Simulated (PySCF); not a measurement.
# tert-butylbenzene, C$_{10}$H$_{14}$

Geometry:
```csv
atom,x (Å),y (Å),z (Å)
C1,-1.932,-1.163,-0.816
C2,-1.346,0.034,-0.052
C3,-1.562,1.319,-0.865
C4,-2.094,0.171,1.274
C5,0.155,-0.186,0.153
C6,0.747,-0.250,1.419
C7,2.120,-0.452,1.569
C8,2.937,-0.594,0.452
C9,2.365,-0.533,-0.819
C10,0.996,-0.332,-0.962
H11,-1.466,-1.284,-1.805
H12,-1.779,-2.098,-0.257
H13,-3.014,-1.028,-0.970
H14,-1.139,2.190,-0.341
H15,-2.637,1.500,-1.020
H16,-1.087,1.260,-1.855
H17,-3.167,0.328,1.081
H18,-1.734,1.031,1.860
H19,-1.998,-0.733,1.894
H20,0.134,-0.143,2.315
H21,2.550,-0.497,2.572
H22,4.012,-0.751,0.568
H23,2.991,-0.642,-1.708
H24,0.573,-0.288,-1.968
```

Method: quadratic response CAM-B3LYP/def2-SVPD first hyperpolarisability, Taylor convention, gas phase in PySCF 2.14.0. Geometry: PBE0-D3(BJ)/def2-SVP.

Problem. Give the tensor of the second harmonic β(−2ω;ω,ω) at 1907 nm in the axes of these coordinates.

Solution. In au, Taylor convention; rows are the first index (the induced dipole):
```
     xx    yy    zz    xy    xz    yz
x  +0.8  +9.5  -5.1  +2.8  +0.4  -1.5
y  +2.7  -4.7  +1.1  +9.0  -1.5  -7.5
z  +0.3  -7.4  -0.2  -1.5  -5.4  +1.1
```
Norm of βᵢ = ⅓ Σⱼ (βᵢⱼⱼ + βⱼᵢⱼ + βⱼⱼᵢ): 8.7 au, hyper-Rayleigh value 7.7 au.

Time and hardware: the PySCF run behind this (24 atoms in its input) took 87 s of wall time on one thread of AMD EPYC 7R43, with a peak memory of 1.5 GiB. The host was shared with other jobs.
